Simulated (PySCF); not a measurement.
Run record: geometry optimisation, `O=C(O)/C(Br)=C\F`.

Computed with PBE0-D3(BJ)/def2-SVP geometry optimisation, gas phase (PySCF 2.14.0). Start geometry: GFN2-xTB. A driver script takes a list of jobs; this job's settings line and coordinates (Å) are shown.

Input:
```
{"job": {"xc": "PBE0", "basis": "def2-SVP", "d3": "d3bj", "grid": 1, "maxiter": 30, "shake": 0.01, "kind": "geom"}, "charge": 0, "multiplicity": 1}
O      1.168160    -1.097020     0.936020
C      0.915160    -0.118500     0.243430
O      1.827780     0.747860    -0.170390
C     -0.396770     0.254440    -0.256680
Br    -0.556900     1.791310    -1.329350
C     -1.551450    -0.427300    -0.002590
F     -1.562290    -1.530720     0.735130
H      2.740540     0.507960     0.163620
H     -2.526410    -0.145180    -0.352920
```

Output:
```
step   0  E = -2938.68144612  max force = 0.042741
step   1  E = -2938.68574630  max force = 0.003836
step   2  E = -2938.68489833  max force = 0.008354
step   3  E = -2938.68657859  max force = 0.002912
step   4  E = -2938.68633284  max force = 0.006306
step   5  E = -2938.68661533  max force = 0.001723
step   6  E = -2938.68664477  max force = 0.000800
step   7  E = -2938.68663763  max force = 0.001163
step   8  E = -2938.68665025  max force = 0.000366
optimisation converged
```

Energies in Eh; «max force» is the largest Cartesian gradient component in Eh/bohr.

Task: At which steps does the energy rise by more than 1e-5 Eh?

Result: At steps 2 (+0.85 mEh) and 4 (+0.25 mEh).

Main results: final energy -2938.68665 Eh after 8 steps; dipole 1.24 D.

Task: Give the final coordinates.

Result: 0.055 Å rms from the input after alignment:
```
atom  x, y, z in Å
O1     1.1377   -1.0777    0.9007
C2     0.9292   -0.1027    0.2275
O3     1.8834    0.7502   -0.1474
C4    -0.4166    0.2774   -0.2732
Br5   -0.6164    1.8115   -1.3454
C6    -1.5247   -0.4304    0.0049
F7    -1.5336   -1.5139    0.7390
H8     2.7104    0.4118    0.2288
H9    -2.5124   -0.1428   -0.3689
```

Task: Estimate the wall time. Hardware: an Arm Neoverse V2 with one thread, shared host with 96 logical CPUs at a one-minute load of 56. And the peak memory of the process?

Result: About 62 s, with 0.53 GiB resident at the peak, the Python interpreter and its libraries included.
Labels such as C1 count atoms from 1, the log's own numbers from 0.
